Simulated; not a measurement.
Reactions of H$_{7}$OPSi$_{2}$, SMILES `O[SiH2]P[SiH3]`.

Isolated molecules relaxed with PBE0-D4/def2-TZVP; ΔE leaves out vibrations. CCSD(T)/CBS adds triple-zeta CCSD(T) − MP2 to the extrapolated MP2 energy (def2 sets, frozen cores). This one scheme is used for every species. One conformer a species, not always the lowest.

Q: Order these by ΔE at CCSD(T)/CBS, lowest first. (An estimate is asked.)
A. `O[SiH2]P[SiH3]` + `O=C1C[SiH]1[SiH3]` → `O=C1C[SiH]1[SiH2]O` + `[SiH3]P[SiH3]`
B. `O[SiH2]P[SiH3]` + `N[SiH2]F` → `N[SiH](F)[SiH2]O` + `[SiH3]P`
C. `O[SiH2]P[SiH3]` + `O[SiH](O)S` → `O[SiH2]S[SiH](O)O` + `[SiH3]P`
D. `O[SiH2]P[SiH3]` + `SS` → `O[SiH2]SS` + `[SiH3]P`
E. `O[SiH2]P[SiH3]` + `C[SiH](O)O` → `C[SiH](O)O[SiH2]O` + `[SiH3]P`
F. `O[SiH2]P[SiH3]` + `O[SiH2][SiH](O)S` → `O[SiH](S)[SiH2][SiH3]` + `O[SiH2]PO`

A: E (-24.1 kcal/mol), C (-12.5 kcal/mol), D (-9.4 kcal/mol), A (+2.6 kcal/mol), B (+12.3 kcal/mol), F (+31.9 kcal/mol).

Largest T1 diagnostic: 0.017, for `O=C1C[SiH]1[SiH3]`.

Wall times of runs on species here: PBE0-D4/def2-TZVP vibrational analysis (11 runs), 11 s to 3 min each. They ran on 2 to 4 threads of various AMD EPYC and Arm Neoverse processors (where recorded). Some shared hosts; development build.
